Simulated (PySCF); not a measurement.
**15N chemical shifts**

[PySCF: geometry from GFN2-xTB; shielding tensors at PBE0/pcSseg-1 (GIAO); single conformer; one averaged value for each set of equivalent atoms; isolated molecule; non-relativistic]

Shieldings were converted by a linear fit to measured shifts: 15N (scatter 6.3 ppm rms vs CH3NO2, solution or neat liquid). Occasional misses reach two or three times the rms, and more in compound classes unlike the fitted ones.

**Question.** Match the shifts -65.9, -113.4, -357.8, -411.8 ppm to `CC1=CC[P@](=O)(CC#N)C1`, `C#C[P@](=N)(C(C)=O)C1CC1`, `CC[P@H](=O)c1cccnc1`, `C[C@@H]1C[P@]1(=N)c1ccco1`.

**Answer.** -65.9: CC[P@H](=O)c1cccnc1 (pyridine-type ring nitrogen); -113.4: CC1=CC[P@](=O)(CC#N)C1 (nitrile nitrogen); -357.8: C#C[P@](=N)(C(C)=O)C1CC1 (nitrogen bonded to P, H); -411.8: C[C@@H]1C[P@]1(=N)c1ccco1 (nitrogen bonded to P, H).

Time and hardware: 4 timed runs behind this (PBE0/pcSseg-1 NMR shielding; inputs of 20 atoms) needed 50 s to 2.2 min of wall time each, on one thread of Arm Neoverse V2 (where recorded). Some hosts were shared with other jobs.
